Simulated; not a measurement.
Values are calculated unless marked as measured or tabulated.
Hg+, 79 electrons, occupied as [Kr] 4d10 4f14 5s2 5p5 5d10 6s1 6d1 (not the ground configuration). Level of theory: scalar-relativistic Kohn-Sham, LDA (Slater exchange, Perdew-Wang correlation), spin-polarised, spherical densities, point nucleus; open shells are filled with parallel spins first (spin-orbit coupling, left out, can overturn this in heavy ions) (a radial shooting solver on a logarithmic mesh with Libxc functionals).

Unscreened Slater integrals over Kohn-Sham orbitals (hartree). They are taken over the spin-up orbitals. Empty in this configuration: 6p.

F0(6d,6d): 0.16693
F2(6d,6d): 0.089951
F4(6d,6d): 0.059906
F0(6d,6s): 0.20763
G2(6d,6s): 0.026116
F0(6d,5d): 0.21535
F2(6d,5d): 0.033853
F4(6d,5d): 0.012967
G0(6d,5d): 0.0072713
G2(6d,5d): 0.0087695
G4(6d,5d): 0.0070294
F0(6d,5p): 0.21871
F2(6d,5p): 0.024679
G1(6d,5p): 0.012822
G3(6d,5p): 0.0087535
F0(6d,6p): 0.20055
F2(6d,6p): 0.081632
G1(6d,6p): 0.074807
G3(6d,6p): 0.046953
F0(6s,6s): 0.38650
F0(6s,5d): 0.45571
G2(6s,5d): 0.10391
F0(6s,5p): 0.47784
G1(6s,5p): 0.036417
F0(6s,6p): 0.33061
G1(6s,6p): 0.20078
F0(5d,5d): 0.64787
F2(5d,5d): 0.33612
F4(5d,5d): 0.22310
F0(5d,5p): 0.73469
F2(5d,5p): 0.36530
G1(5d,5p): 0.44131
G3(5d,5p): 0.27364
F0(5d,6p): 0.36553
F2(5d,6p): 0.11546
G1(5d,6p): 0.049818
G3(5d,6p): 0.040726
F0(5p,5p): 0.87424
F2(5p,5p): 0.47094
F0(5p,6p): 0.37686
F2(5p,6p): 0.083494
G0(5p,6p): 0.014231
G2(5p,6p): 0.019127
F0(6p,6p): 0.29619
F2(6p,6p): 0.16015

Derived for the open shells (J is the average intra-shell exchange parameter used in DFT+U). 5p: J = F2/5 = 0.09419 hartree. 6d: Racah B = F2/49 - 5 F4/441 = 0.001157 hartree, C = 35 F4/441 = 0.004754 hartree, C/B = 4.11, F4/F2 = 0.666, J = (F2 + F4)/14 = 0.01070 hartree.

The calculation behind this took 0.35 s of wall time on one thread of Arm Neoverse V2. The host was shared with other jobs.
